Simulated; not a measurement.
The gradient vanishes at this geometry of [NbH4]+ (point group C2v).

```xyz
5

Nb     0.3204    -0.3204     0.0000
H      1.7768     0.7354     0.0000
H     -0.0101     1.3517     0.0000
H     -1.3517     0.0100     0.0000
H     -0.7354    -1.7767     0.0000
```
Charge +1, spin multiplicity 1.

Task: A frequency calculation with CCSD(T)/def2-TZVP with def2 ECPs, restricted, no frozen orbitals follows. What does it show?

Result: Saddle of order 3, 2339i, 981i, 431i cm⁻¹. Vibrational wavenumbers (cm⁻¹): 2339i, 981i, 431i, 739, 864, 1490 (the lowest ones). The lowest imaginary mode moves mainly H2, H5. Stepping along it and relaxing lowers the energy by 58.3 kcal/mol: the bonds are kept, in a shape that is four-coordinate with largest angles of 105° and 105° (that point against this one: H–Nb 1.70 against 1.70/1.80 Å; sorted bond angles differing by up to 65°), and the point group is then C4v (minimum). Another start of this set ends 2.03 kcal/mol lower than the final point (tetrahedral; that end against this one: sorted bond angles differing by up to 41°; Td). Frozen orbitals beyond the core potentials: 0.
